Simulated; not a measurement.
Charge is removed step by step from the 6p level of Lr3+, starting from [Rn] 5f14. Calculated with a radial shooting solver on a logarithmic mesh with Libxc functionals: scalar-relativistic Kohn-Sham, PBE, spin-unpolarised, spherical densities, point nucleus.

| removed (e) | E - E(0) (eV) | eigenvalue (eV) | E minus straight line (eV) |
|---|---|---|---|
| 0 | 0.000 | -55.374 | 0.000 |
| 0.125 | 7.020 | -57.098 | -0.764 |
| 0.25 | 14.255 | -58.831 | -1.311 |
| 0.375 | 21.708 | -60.574 | -1.642 |
| 0.5 | 29.379 | -62.326 | -1.755 |
| 0.625 | 37.269 | -64.087 | -1.648 |
| 0.75 | 45.379 | -65.856 | -1.320 |
| 0.875 | 53.711 | -67.634 | -0.772 |
| 1 | 62.266 | -69.421 | 0.000 |

Removing the whole electron costs 62.266 eV by Delta-SCF, against 55.374 eV from minus the eigenvalue at the starting occupation. Slater's transition state (half an electron removed) gives 62.326 eV. Integrating minus the eigenvalue over the occupation (Janak's theorem) gives 62.350 eV. In this scalar-relativistic scheme the density is built from large components alone, so the theorem holds only approximately. The mean slope of the eigenvalue, de/dn, is 14.0 eV per electron.

Timing: 9 timed runs behind this took 0.22 s of wall time each, on one thread (processor not recorded).
